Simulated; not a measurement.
Values are calculated unless marked as measured or tabulated.
All-electron atom: Cf IV in [Rn] 5f9 (the NIST ground configuration).

Level of theory: Dirac Kohn-Sham, exchange-only LDA, spin-unpolarised, spherical densities, finite nucleus; open shells fill j = l - 1/2 first; Fermi nuclear charge, rms radius 5.84 fm (estimated from 0.836 A^(1/3) + 0.57 fm) (a radial shooting solver on a logarithmic mesh with Libxc functionals).

Energy parts (eV):
| part | energy |
|---|---|
| total | -899268.72 |
| kinetic | 1141272.41 |
| electron-nucleus | -2356453.74 |
| Hartree | 329833.84 |
| exchange | -13921.23 |

Orbitals (lengths in bohr, moments of r in powers of bohr; r(max) is where P^2 peaks; r(90%) holds 90 % of the orbital's charge):
orbital,occ.,eigenvalue (eV),r(max),r(90%),<1/r>
1s1/2,2,-135035.8,0.007220,0.0232,137.6
2s1/2,2,-25868.49,0.04401,0.0814,35.34
2p1/2,2,-25043.06,0.03076,0.0701,35.39
2p3/2,4,-19782.90,0.04051,0.0848,24.52
3s1/2,2,-6679.260,0.1247,0.198,12.76
3p1/2,2,-6293.016,0.1148,0.190,12.69
3p3/2,4,-5061.231,0.1340,0.217,9.804
3d3/2,4,-4446.765,0.1025,0.194,9.711
3d5/2,6,-4206.242,0.1075,0.201,9.170
4s1/2,2,-1781.280,0.2765,0.414,5.479
4p1/2,2,-1602.108,0.2716,0.415,5.377
4p3/2,4,-1270.594,0.3083,0.468,4.383
4d3/2,4,-985.2909,0.2950,0.471,4.212
4d5/2,6,-925.7737,0.3052,0.486,4.020
4f5/2,6,-549.5234,0.2554,0.482,3.777
4f7/2,8,-533.2093,0.2598,0.490,3.706
5s1/2,2,-427.1346,0.5646,0.832,2.483
5p1/2,2,-353.7640,0.5766,0.865,2.373
5p3/2,4,-268.9279,0.6504,0.980,1.993
5d3/2,4,-161.0350,0.6913,1.10,1.774
5d5/2,6,-148.4105,0.7147,1.14,1.698
5f5/2,6,-31.8702,0.8599,1.78,1.189
5f7/2,3,-30.1436,0.8775,1.84,1.155
6s1/2,2,-82.6295,1.185,1.84,1.042
6p1/2,2,-60.5962,1.281,2.06,0.9292
6p3/2,4,-46.7623,1.487,2.41,0.7704

The highest occupied level is 5f7/2 at -30.144 eV. For comparison, the ionisation energy in NIST's Atomic Spectra Database is 37.7 eV (semi-empirical). In exact Kohn-Sham theory the highest level is minus the ionisation energy, but local and semilocal functionals leave it too shallow, through self-interaction and a potential that decays too fast; potentials with the right tail come closer. The electron density at the nucleus is 1.023e+07 e/bohr^3. The density falls to 0.001 e/bohr^3 at r = 3.40 bohr. Summed over all electrons, <r^2> = 49.48 bohr^2, which gives a Langevin (diamagnetic) susceptibility term of -39.2 x 10^-6 cm^3/mol.

Run on one thread of a shared host, so times are rough (Arm Neoverse V2): 0.18 s of CPU time, 0.18 s wall, 15 iterations on 2259 mesh points.

Beside tabulated values, note that spin-unpolarised runs miss the spin-polarisation part of the exchange energy of open shells.
